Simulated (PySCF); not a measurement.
²⁹Si chemical shifts

[PySCF 2.14.0 with density-fitted response routines: NMR shieldings at PBE0/pcSseg-1/GIAO; GFN2-xTB structure; non-relativistic; in vacuum; a single conformation; rapidly exchanging positions averaged]

Shieldings were converted by a linear fit to measured shifts: ²⁹Si: δ = 279.94 − 0.822σ (rms 8.9 ppm, 72 shifts, 25.8 ppm with the 6 outliers that the fit left out vs TMS, solution or neat liquid). Occasional misses reach two or three times the rms, and more in compound classes unlike the fitted ones.

(1) Give the ²⁹Si shifts of `C[SiH2][Si@H](F)c1ccncc1`, `Cc1cpc([SiH3])pc1`, `[SiH3]C[SiH]1CC1`, `CO[Si@@H]1CC=C1F`.

(2) Order these by ²⁹Si shift, lowest first.
A. CO[Si@@H]1CC=C1F
B. C=C(C=O)[SiH2]CF
C. C=C[SiH2]S
D. C#C[SiH2]SC=C
E. O=C([SiH3])C/C=C\F

## Answers

(1) 
| compound | environment | δ (ppm) |
| --- | --- | --- |
| [CH3:1][SiH2:2][Si@H:3]([F:4])[c:5]1[cH:6][cH:7][n:8][cH:9][cH:10]1 | Si3: silicon bonded to C, F, Si, H | 4.8 |
| [CH3:1][SiH2:2][Si@H:3]([F:4])[c:5]1[cH:6][cH:7][n:8][cH:9][cH:10]1 | Si2: silicon bonded to C, Si, 2 H | -74.6 |
| Cc1cpc([SiH3])pc1 | silicon bonded to C, 3 H | -59.4 |
| [SiH3:1][CH2:2][SiH:3]1[CH2:4][CH2:5]1 | Si1: silicon bonded to C, 3 H | -67.4 |
| [SiH3:1][CH2:2][SiH:3]1[CH2:4][CH2:5]1 | Si3: silicon bonded to 3 C, H, in a 3-membered ring | -105.9 |
| CO[Si@@H]1CC=C1F | silicon bonded to 2 C, O, H, in a 4-membered ring | -15.5 |

(2) E (-79.6 ppm, silicon bonded to C, 3 H), D (-59.2 ppm, silicon bonded to C, S, 2 H), B (-47.4 ppm, silicon bonded to 2 C, 2 H), C (-33.6 ppm, silicon bonded to C, S, 2 H), A (-15.5 ppm, silicon bonded to 2 C, O, H, in a 4-membered ring).

Run times: 9 timed runs behind this (PBE0/pcSseg-1 NMR shielding; inputs of 10 to 20 atoms) took 19 s to 1.9 min of wall time each (median 28 s), on one thread of various Arm Neoverse and Intel Xeon processors (where recorded). Some hosts were shared, so the times are rough.
